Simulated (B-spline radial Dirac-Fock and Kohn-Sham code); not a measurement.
**Dipole and non-dipole photoemission parameters of Ra 4s**

System: neutral radium, [Rn] 7s2; threshold 1208.0 eV (tabulated edge). The computed values come from an atomic code on a B-spline grid: Dirac-Hartree-Slater photoionisation with a Latter tail; cross sections with all multipoles, angular parameters from the dipole term and its interference with E2.

Input file task.json (cfg lists n, l and occupation; rrms is the nuclear radius in fm):

```json
{"items": [{
  "Z": 88,
  "q": 0,
  "cfg": [[1, 0, 2], [2, 0, 2], [2, 1, 6], [3, 0, 2], [3, 1, 6], [3, 2, 10], [4, 0, 2], [4, 1, 6], [4, 2, 10], [4, 3, 14], [5, 0, 2], [5, 1, 6], [5, 2, 10], [6, 0, 2], [6, 1, 6], [7, 0, 2]],
  "A": 226,
  "rrms": 5.7211,
  "do": "xps",
  "hv": [77.1, 79.5, 80.9, 101.0, 150, 266.0, 268.0, 300, 313.0, 370.0, 400, 538.0, 543.0, 601.0, 1250.0, 1253.6, 1486.9, 1520.0, 1970.0, 2350.0, 3450.0, 6000, 6890.0, 7410.0, 7840.0, 9251.7, 10700.0, 11600.0, 12600.0, 15000],
  "edges": {"K": 103922.0, "L1": 19237.0, "L2": 18484.0, "L3": 15444.0, "M1": 4822.0, "M2": 4490.0, "M3": 3792.0, "M4": 3248.0, "M5": 3105.0, "N1": 1208.0, "N2": 1058.0, "N3": 879.0, "N4": 636.0, "N5": 603.0, "N6": 299.0, "N7": 299.0, "O1": 254.0, "O2": 200.0, "O3": 153.0, "O4": 68.0, "O5": 68.0}
}]}
```

Command: `python xray2_run.py task.json out`

For linearly polarised light dσ/dΩ = σ/(4π) [1 + β P₂(cos θ) + (δ + γ cos²θ) sin θ cos φ], with θ from the polarisation vector and φ the angle between the beam and the projection of the electron momentum on the plane normal to the polarisation.

```tsv
hν (eV)	σ (kb)	β	γ
1250	32.8	1.529	0.875
1253.6	32.6	1.531	0.882
1486.9	27.4	1.620	0.912
1520	26.8	1.628	0.908
1970	19.8	1.713	0.849
2350	15.7	1.751	0.779
3450	9.03	1.808	0.559
6000	?	?	?
6890	2.88	1.862	0.073
7410	2.53	1.865	0.026
7840	2.29	1.868	-0.008
9251.7	1.70	1.876	-0.097
10700	1.30	1.881	-0.155
11600	1.11	1.883	-0.176
12600	0.951	1.886	-0.190
15000	0.680	1.890	-0.190
```

Q: Give the values at 6000 eV.

A: σ = 3.65 kb, β = 1.854, γ = 0.168. For an s subshell δ is negligible.
